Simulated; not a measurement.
Values are calculated unless marked as measured or tabulated.
The californium ion Cf5+, configuration [Rn] 5f7.

Code: a radial shooting solver on a logarithmic mesh with Libxc functionals. Model: non-relativistic Kohn-Sham, TPSS, spin-polarised, spherical densities, point nucleus; open shells are filled with parallel spins first (spin-orbit coupling, left out, can overturn this in heavy ions); meta-GGA in the generalised Kohn-Sham scheme; relativity is left out, which matters for an element this heavy.

Energy parts (hartree):
| part | energy |
|---|---|
| total | -29815.6643 |
| kinetic | 29810.1918 |
| electron-nucleus | -70520.7298 |
| Hartree | 11375.0821 |
| exchange-correlation | -480.2084 |

Orbitals (lengths in bohr, moments of r in powers of bohr):
| orbital | occ. | eigenvalue (hartree) | <r^4> | <r^2> |
|---|---|---|---|---|
| 1s up | 1 | -4214.023 | 2.538e-07 | 0.0003176 |
| 1s down | 1 | -4214.023 | 2.538e-07 | 0.0003176 |
| 2s up | 1 | -742.2072 | 0.00003931 | 0.004854 |
| 2s down | 1 | -742.2052 | 0.00003931 | 0.004854 |
| 2p up | 3 | -719.5488 | 0.00002429 | 0.003559 |
| 2p down | 3 | -719.5477 | 0.00002429 | 0.003559 |
| 3s up | 1 | -192.7748 | 0.001239 | 0.02896 |
| 3s down | 1 | -192.7217 | 0.001239 | 0.02895 |
| 3p up | 3 | -181.5665 | 0.001068 | 0.02634 |
| 3p down | 3 | -181.5181 | 0.001068 | 0.02634 |
| 3d up | 5 | -160.6970 | 0.0006729 | 0.01981 |
| 3d down | 5 | -160.6614 | 0.0006726 | 0.01981 |
| 4s up | 1 | -52.04236 | 0.02280 | 0.1271 |
| 4s down | 1 | -52.02977 | 0.02277 | 0.1270 |
| 4p up | 3 | -46.74585 | 0.02314 | 0.1268 |
| 4p down | 3 | -46.73019 | 0.02311 | 0.1267 |
| 4d up | 5 | -36.86703 | 0.02326 | 0.1238 |
| 4d down | 5 | -36.84346 | 0.02321 | 0.1238 |
| 4f up | 7 | -23.11581 | 0.02164 | 0.1121 |
| 4f down | 7 | -23.07236 | 0.02155 | 0.1120 |
| 5s up | 1 | -13.31078 | 0.3721 | 0.5176 |
| 5s down | 1 | -13.14235 | 0.3689 | 0.5150 |
| 5p up | 3 | -11.17173 | 0.4382 | 0.5571 |
| 5p down | 3 | -10.99303 | 0.4347 | 0.5543 |
| 5d up | 5 | -7.38024 | 0.6568 | 0.6667 |
| 5d down | 5 | -7.18368 | 0.6571 | 0.6650 |
| 5f up | 7 | -2.86904 | 2.145 | 1.116 |
| 5f down | 0 | -2.67126 | 2.373 | 1.158 |
| 6s up | 1 | -3.52528 | 7.492 | 2.322 |
| 6s down | 1 | -3.41970 | 7.990 | 2.397 |
| 6p up | 3 | -2.85772 | 10.69 | 2.753 |
| 6p down | 3 | -2.77304 | 11.47 | 2.851 |

The highest occupied level is 6p down at -75.458 eV. Spin moment in Bohr magnetons: 7. For comparison, the ionisation energy in NIST's Atomic Spectra Database is 75 eV (theoretical). In exact Kohn-Sham theory the highest level is minus the ionisation energy, but local and semilocal functionals leave it too shallow, through self-interaction and a potential that decays too fast; potentials with the right tail come closer. Summed over all electrons, <r^2> = 44.64 bohr^2, which gives a Langevin (diamagnetic) susceptibility term of -35.4 x 10^-6 cm^3/mol.

Run time: the run behind this took 0.21 s (wall time) on one thread (processor not recorded).
